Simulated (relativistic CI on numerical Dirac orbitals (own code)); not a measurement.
## Am⁶⁺: 5f valence photoemission

Computed with this model: Dirac-Coulomb-Breit CI, separate exchange-only KLI orbitals for each configuration, model QED, valence Slater integrals scaled by 0.8, multiplet model of photoemission in the sudden approximation; configurations [Rn] 5f3 → [Rn] 5f2; 300 K; Lorentzian 0.14 eV and Gaussian 0.3 eV FWHM. Energies are those of the free ion, without screening or charge transfer. The energies are binding energies and can lie tens of eV above those of solids. S is read from ⟨S²⟩ = S(S + 1).

Computed curve for free ion, scaled to 100 at the maximum (points under 2 are left out and the grid is thinned):

(Energy (eV), Intensity): (86.0, 2.4), (86.1, 3.3), (86.2, 5.0), (86.3, 8.8), (86.4, 18.5), (86.5, 41.1), (86.6, 75.9), (86.7, 100.0), (86.8, 88.9), (86.9, 54.7), (87.0, 26.5), (87.1, 13.1), (87.2, 9.2), (87.3, 10.9), (87.4, 17.8), (87.5, 26.9), (87.6, 29.7), (87.7, 22.9), (87.8, 13.6), (87.9, 8.4), (88.0, 7.1), (88.1, 6.5), (88.2, 4.9), (88.3, 3.1), (88.4, 2.2), (88.5, 2.1), (88.6, 2.2)

The ground state has S = 1.35, and the centroid lies at 86.97 eV.
